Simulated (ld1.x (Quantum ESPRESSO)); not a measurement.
## PBEsol ultrasoft dataset for lanthanum, scalar-relativistic all-electron reference.

ld1.x (Quantum ESPRESSO) 7.5 input, shortened:

```
&input
   title='La', zed=57., rel=1, dft='PBESOL', iswitch=3,
   config='[Xe] 4f0 5d1 6s2 6p0'
 /
 &inputp
   pseudotype=3, tm=.true., lloc=-1, rcloc=1.35,
   nlcc=.true., rcore=0.80,
   which_augfun='PSQ', rmatch_augfun=0.80
 /
8
5S  1  0   2.00   0.00  2.00  2.75  0.0
6S  2  0   2.00   0.00  2.00  2.75  0.0
5P  2  1   6.00   0.00  2.35  2.55  0.0
6P  3  1   0.00   0.00  2.35  2.55  0.0
5D  3  2   1.00   0.00  2.20  2.75  0.0
5D  3  2   0.00   4.25  2.20  2.75  0.0
4F  4  3   0.00   0.00  0.70  1.00  0.0
4F  4  3   0.00   1.40  0.70  1.00  0.0
 &test
   configts(1)='4f0 5s2 5p6 5d1 6s2 6p0'
 /
```

**Question.** Does this generation succeed?

**Answer.** No. ld1.x (Quantum ESPRESSO) 7.5 stopped with "chargeps: negative rho": the spherical valence density built from the smooth waves and the augmentation charge turned negative at some radius.

The calculation behind this lasted 0.14 s of wall time on one thread (processor not recorded).
